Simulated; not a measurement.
Reactions of ClGaGeH4 (`[Cl][GaH][GeH3]`).

Program: an electronic-structure code. Geometries: PBE0-D4/def2-TZVP. ΔE: electronic, gas phase. CCSD(T)/CBS adds triple-zeta CCSD(T) − MP2 to the extrapolated MP2 energy (def2 sets, frozen cores). This one scheme is used for every species. Functionals use def2-TZVPP. Open shells (•) are unrestricted, without spin–orbit coupling. Elements past krypton have def2 core potentials. For Br, Ga, Ge, Te outer-core shells are correlated without core-valence functions, which leaves a few kJ/mol of doubt a bond. Scalar relativity is left out up to krypton. Each species was taken in one conformer, which may not be the lowest.

```csv
reaction,CCSD(T)/CBS(def2) (eV)
`[Cl][GaH][GeH3]` + H₂ → `[Cl][GaH2]` + GeH₄,0.24
`[Cl][GaH][GeH3]` → `[Cl][GaH]`• + `[GeH3]`•,3.16
`[Cl][GaH][GeH3]` + HBr → `[Cl][GaH][Br]` + GeH₄,-0.93
`[Cl][GaH][GeH3]` + `BS` → `B[S][GaH][Cl]` + GeH₄,?
`[Cl][GaH][GeH3]` + `CO[SiH](O)F` → `CO[SiH](F)[O][GeH3]` + `[Cl][GaH2]`,0.04
`[Cl][GaH][GeH3]` + `C=C` → `C=[CH][GaH][GeH3]` + HCl,1.33
`[Cl][GaH][GeH3]` + H₂ → `[GaH2][GeH3]` + HCl,1.22
`[Cl][GaH][GeH3]` + H₂O → `[OH][GaH][GeH3]` + HCl,?
`[Cl][GaH][GeH3]` + `OC(O)F` → `OC(F)[O][GeH3]` + `[Cl][GaH2]`,0.11
`[Cl][GaH][GeH3]` + `CC[TeH]` → `C[CH2][GaH][Cl]` + `[GeH3][TeH]`,?
```

Problem. Fill in the missing values. (Estimate.)

Solution. The calculation gave: `[Cl][GaH][GeH3]` + `BS` → `B[S][GaH][Cl]` + GeH₄: -0.45 eV; `[Cl][GaH][GeH3]` + H₂O → `[OH][GaH][GeH3]` + HCl: +0.65 eV; `[Cl][GaH][GeH3]` + `CC[TeH]` → `C[CH2][GaH][Cl]` + `[GeH3][TeH]`: -0.49 eV.

Largest T1 diagnostic: 0.015, for `BS`.

Wall times of runs on species here (2 to 13 atoms): PBE0-D4/def2-TZVPP single point (23 runs), 0.05 to 5.5 s each on 2 to 4 threads, plus one NVIDIA H100 GPU for one of the runs; PBE0-D4/def2-TZVP vibrational analysis (22 runs), 0.15 s to 2.7 min each on 2 to 4 threads, plus one NVIDIA H100 GPU for one of the runs. They ran on various AMD EPYC, Arm Neoverse and Intel Xeon processors (where recorded). Some hosts and some GPUs were shared, and the program was a development build.
